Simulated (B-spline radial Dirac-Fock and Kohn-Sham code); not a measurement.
What relativity does to the binding energies of Hs⁸⁺

System: Hs⁸⁺, [Rn] 5f14 (predicted ground configuration).

Both columns are ΔSCF binding energies of the configuration average from a radial finite-basis atomic code: non-relativistic Hartree-Fock with a point nucleus, and Dirac-Fock with a finite nucleus and the Coulomb interaction alone, averaged over the two j levels with weights 2j+1.

```
shell  Hartree-Fock (eV)  Dirac-Fock (eV)  shift (eV)  shift (%)
   1s           140976.4         174467.2   +33490.77     +23.76
   2s            25517.0          35085.5    +9568.48     +37.50
   2p            24792.9          28150.6    +3357.74     +13.54
   3s             6932.3           9457.7    +2525.39     +36.43
   3p             6566.8           7548.0     +981.19     +14.94
   3d             5890.6           5860.5      -30.06      -0.51
   4s             2025.6           2761.5     +735.84     +36.33
   4p             1846.1           2125.6     +279.52     +15.14
   4d             1511.1           1500.3      -10.89      -0.72
   4f             1040.3            964.9      -75.46      -7.25
   5s              577.0            781.7     +204.68     +35.47
   5p              498.5            568.9      +70.46     +14.14
   5d              356.4            347.7       -8.65      -2.43
   5f              175.8            157.1      -18.71     -10.64
   6s              176.4            222.8      +46.44     +26.33
   6p              146.9            160.2      +13.23      +9.01
```

Relativity binds 1s, 2s, 2p, 3s, 3p, 4s, 4p, 5s, 5p, 6s, 6p more strongly, among those listed most of all 2s in relative terms, and 3d, 4d, 4f, 5d, 5f more weakly, because the contracted s and p shells screen the nucleus better.

Values without a named source are computed, but for edge energies of neutral atoms, which are taken from tables.
